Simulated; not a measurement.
Fm II, configuration [Rn] 5f12 7s1 (the NIST ground configuration). Method: Dirac Kohn-Sham, PBE, spin-unpolarised, spherical densities, point nucleus; open shells are shared between the two j in proportion to 2j + 1; computed with a radial shooting solver on a logarithmic mesh with Libxc functionals.

X-ray form factor f0, the Fourier transform of the density (f0(0) = 99):

sin(theta)/lambda (1/angstrom),f0 (electrons)
0.05,97.805
0.1,94.653
0.15,90.370
0.2,85.593
0.25,80.710
0.3,75.968
0.4,67.446
0.5,60.415
0.6,54.658
0.8,45.804
1,39.264
1.25,33.019
1.5,27.992
2,20.402

Timing: the calculation behind this took 0.2 s on one thread (processor not recorded).
